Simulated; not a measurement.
Results of a calculation; reference values are marked as such.
Q: These are the eigenvalues of the occupied orbitals of an atom or ion with whole-number occupations (eV). Code: a radial shooting solver on a logarithmic mesh with Libxc functionals. Model: scalar-relativistic Kohn-Sham, exchange-only LDA, spin-polarised, spherical densities, point nucleus.

orbital  eigenvalue
1s up     -151608.0
1s down   -151605.2
2s up     -33360.41
2s down   -33358.80
2p up     -27613.34
2p down   -27611.86
3s up     -12041.19
3s down   -12038.81
3p up     -10454.89
3p down   -10452.14
3d up     -9349.924
3d down   -9347.519
4s up     -6029.674

Which element is it, and in what charge state? The configuration may be excited. Open shells, if any, are filled with parallel spins first.

A: Z = 101, mendelevium, charge +72: Md72+ in [Ar] 3d10 4s1. The list shows which subshells hold electrons but not how many an open one holds; the 1s level, -5571.5 hartree, gives Z - s = 105.6 by -(Z - s)^2/2, which with screening and relativity narrows Z to a few neighbours, and the depths of the outer levels then fix element, charge and occupations together.

The run behind this took 0.17 s of wall time on one thread (processor not recorded).
